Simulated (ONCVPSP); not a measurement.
## thorium (Th), ONCV: configuration errors across variants

- Element: Th (Z = 90)
- Generator: ONCVPSP 4.0.1
- Type: optimised norm-conserving Vanderbilt (ONCV)
- Functional: LDA (Perdew-Wang 92)
- Relativity: scalar-relativistic
- Frozen core: [Xe] 4f14 5d10
- Valence charge: 12
- Reference configuration: 6s2 6p6 6d2 7s1 (charge +1)
- Partial waves: 6s+7s: rc 2.50 bohr, ncon 3, nbas 7, qcut 4.8 1/bohr, 2 projectors; 6p: rc 1.75 bohr, ncon 4, nbas 9, qcut 3.8 1/bohr, 1 projector; 6d: rc 3.80 bohr, ncon 4, nbas 8, qcut 3.6 1/bohr, 2 projectors, debl 0.8 Ha; f scattering state at 0.23 Ha: rc 3.65 bohr, ncon 4, nbas 8, qcut 3.5 1/bohr, 2 projectors, debl 2.8 Ha
- Local potential: polynomial inside 1.75 bohr (lpopt 3, dvloc0 -1 Ha)
- Core correction: none

In the f channel the program set the typed energies aside and used -0.369, 2.431 Ha.

All-electron excitation energies from the reference (eV): (1) 6s2 6p6 6d2 7s2 -7.088; (2) 6s2 6p6 6d2 7s0 12.474; (3) 6s2 6p6 6d1 7s0 31.498; (4) 5f1 6s2 6p6 6d2 7s0 1.099.

2 further variants failed, have other tests or another functional or relativity, and are left out.

A true bound ghost makes a file unfit for plane-wave use even where its test errors are small: the radial tests pick states by their node count and pass the ghost by.

Errors AE − PS in meV (a dash: test not solved or not reliable):

```tsv
change	(1)	(2)	(3)	(4)	bound ghosts	GHOST(+) flags above zero
base	+1.2	-5.3	+1.6	+825	none	s, f
d: qcut 4.9	+1.4	-4.8	-5.9	+827	none	s, f
f: rc 4.14	+1.2	-5.3	+1.6	+950	none	s, f
local potential polynomial inside 1.75 bohr (lpopt 3, dvloc0 5.5 Ha)	+1.2	-5.5	+0.3	+825	none	none
f: nproj 3	+1.2	-5.3	+1.6	+825	none	s
```

Task: Give the same row for: local potential polynomial inside 1.20 bohr (lpopt 5, dvloc0 4 Ha).

Result: +0.9, -6.2, -4.8, +825; bound ghosts: s, p; GHOST(+) flags above zero: d.

Cost: 6 timed runs behind this took 9.9 to 12 s of wall time each (median 11 s), on one thread (processor not recorded).
